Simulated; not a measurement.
Values are calculated unless marked as measured or tabulated.
Species: the americium ion Am+. Configuration: [Rn] 5f7 7s1.

Code: a radial shooting solver on a logarithmic mesh with Libxc functionals. Model: scalar-relativistic Kohn-Sham, Slater X-alpha with alpha = 0.667, spin-polarised, spherical densities, point nucleus; open shells are filled with parallel spins first (spin-orbit coupling, left out, can overturn this in heavy ions).

Energy parts (hartree):
| part | energy |
|---|---|
| total | -30365.6457 |
| kinetic | 36288.8244 |
| electron-nucleus | -77412.0101 |
| Hartree | 11233.4584 |
| exchange | -475.9184 |

Orbitals (lengths in bohr, moments of r in powers of bohr; <r^-3> diverges for s and p1/2):
| orbital | occ. | eigenvalue (hartree) | <r^-3> |
|---|---|---|---|
| 1s up | 1 | -4614.689 | - |
| 1s down | 1 | -4614.688 | - |
| 2s up | 1 | -873.6516 | - |
| 2s down | 1 | -873.6501 | - |
| 2p up | 3 | -716.8742 | 54530 |
| 2p down | 3 | -716.8729 | 54530 |
| 3s up | 1 | -222.9221 | - |
| 3s down | 1 | -222.8958 | - |
| 3p up | 3 | -179.7823 | 13390 |
| 3p down | 3 | -179.7550 | 13390 |
| 3d up | 5 | -144.3420 | 1443 |
| 3d down | 5 | -144.3200 | 1444 |
| 4s up | 1 | -57.91303 | - |
| 4s down | 1 | -57.89311 | - |
| 4p up | 3 | -43.85011 | 3584 |
| 4p down | 3 | -43.83155 | 3583 |
| 4d up | 5 | -30.39680 | 354.2 |
| 4d down | 5 | -30.37633 | 354.2 |
| 4f up | 7 | -16.36128 | 80.28 |
| 4f down | 7 | -16.33269 | 80.30 |
| 5s up | 1 | -13.17851 | - |
| 5s down | 1 | -13.08381 | - |
| 5p up | 3 | -8.76000 | 881.1 |
| 5p down | 3 | -8.63895 | 890.3 |
| 5d up | 5 | -4.30706 | 71.53 |
| 5d down | 5 | -4.16063 | 72.52 |
| 6s up | 1 | -2.11297 | - |
| 6s down | 1 | -1.95843 | - |
| 6p up | 3 | -1.07502 | 135.8 |
| 6p down | 3 | -0.94909 | 128.5 |
| 7s up | 1 | -0.33544 | - |
| 5f up | 7 | -0.33080 | 7.219 |
| 7s down | 0 | -0.25063 | - |
| 5f down | 0 | -0.17944 | 6.928 |

The highest occupied level is 5f up at -9.002 eV. Spin moment in Bohr magnetons: 8. The density falls to 0.001 e/bohr^3 at r = 4.53 bohr. Summed over all electrons, <r^2> = 72.69 bohr^2, which gives a Langevin (diamagnetic) susceptibility term of -57.6 x 10^-6 cm^3/mol. For comparison, the ionisation energy in NIST's Atomic Spectra Database is 11.7 eV (semi-empirical). In exact Kohn-Sham theory the highest level is minus the ionisation energy, but local and semilocal functionals leave it too shallow, through self-interaction and a potential that decays too fast; potentials with the right tail come closer.

Time and hardware: the run behind this took 0.36 s (wall time) on one thread (processor not recorded).
